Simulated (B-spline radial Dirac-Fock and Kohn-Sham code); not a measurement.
# Internal conversion coefficients of U at 624 keV

Z = 92 (uranium), transition energy 624 keV. The computed values come from a radial finite-basis atomic code: a Dirac-Hartree-Slater potential of the neutral atom with a Latter tail (no hole, which puts coefficients of high multipoles low close above an edge), finite nucleus with surface currents. Subshells that would emit electrons below 1 keV are left out.

```csv
subshell,electron energy (keV),E3,E4,E5,M1,M3
K,508.39,0.0464,0.103,0.219,0.110,0.501
L1,602.24,0.0112,0.0340,0.0980,0.0186,0.126
L2,603.05,0.0195,0.0838,0.300,0.00235,0.0284
L3,606.83,0.00312,0.0114,0.0400,8.81e-05,0.0149
M1,618.45,0.00286,0.00915,0.0276,0.00443,0.0322
M2,618.82,0.00539,0.0236,0.0863,0.000630,0.00792
M3,619.70,0.000901,0.00334,0.0120,2.45e-05,0.00448
M4,620.27,1.43e-05,0.000192,0.00177,4.09e-07,8.08e-05
M5,620.45,8.47e-06,7.00e-05,0.000446,3.43e-07,9.80e-06
total,,0.0927,0.281,0.831,0.138,0.732
```

Problem. For a pure E4 transition, what fraction of decays emits a photon?

Solution. 1/(1 + α) = 0.780 with the total α = 0.281; the total includes the outer subshells that are not listed.
